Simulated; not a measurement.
CH8ClInSiSn (`[CH3][SnH2][SiH2][InH][Cl]`), relaxed with RKS PBE0-D4/def2-TZVP in the Gaussian-basis code of the program from a GFN2-xTB geometry. The force threshold is 0.005 eV/Å; the program also tests the step.

Total charge 0; spin multiplicity 1. Sn, In takes the def2 core potential.

Start:

```xyz
13

C    -1.800   -0.049   -0.169
Sn   -0.254    0.552   -1.582
Si    1.910    0.297   -0.246
In    0.938   -0.514    2.026
Cl    1.024   -2.754    2.587
H    -1.635   -1.080    0.146
H    -2.803    0.018   -0.570
H    -1.752    0.583    0.720
H    -0.707    2.084   -2.135
H    -0.486   -0.406   -2.952
H     2.637    1.570   -0.253
H     2.751   -0.723   -0.887
H     0.178    0.422    3.316
```

```csv
step,energy (eV),largest force (eV/Å),largest move (Å)
1,-32566.9152,0.922,0.000
2,-32567.0164,0.475,0.192
3,-32567.0613,0.069,0.059
4,-32567.0678,0.044,0.062
5,-32567.0750,0.084,0.129
6,-32567.0833,0.115,0.195
7,-32567.0876,0.167,0.194
8,-32567.0933,0.165,0.102
9,-32567.0989,0.244,0.191
10,-32567.1039,0.225,0.113
11,-32567.1108,0.151,0.198
16,-32567.1192,0.017,0.048
21,-32567.1208,0.021,0.021
26,-32567.1226,0.082,0.034
31,-32567.1285,0.044,0.063
36,-32567.1303,0.024,0.044
41 (rejected),-32567.1316,0.084,0.119
46,-32567.1339,0.056,0.075
51,-32567.1352,0.047,0.011
56,-32567.1370,0.067,0.087
61,-32567.1399,0.068,0.097
66,-32567.1432,0.115,0.058
71,-32567.1477,0.044,0.046
76,-32567.1488,0.011,0.016
81,-32567.1490,0.005,0.011
84,-32567.1490,0.003,0.003
```

End:

```xyz
13

C    -2.151    0.195   -0.525
Sn   -0.251    0.033   -1.491
Si    1.609    0.786    0.115
In    1.754   -0.894    2.026
Cl   -0.453   -1.449    2.683
H    -2.127   -0.371    0.405
H    -2.930   -0.201   -1.177
H    -2.364    1.242   -0.307
H    -0.210    0.986   -2.914
H     0.053   -1.593   -1.938
H     1.249    2.097    0.729
H     2.927    0.945   -0.559
H     2.894   -1.777    2.954
```

Hardware: 2 threads of an AMD EPYC 7R13 on a shared host and a share of an NVIDIA H100 80 GB. Wall time 3.6 min, peak host memory 0.96 GiB.
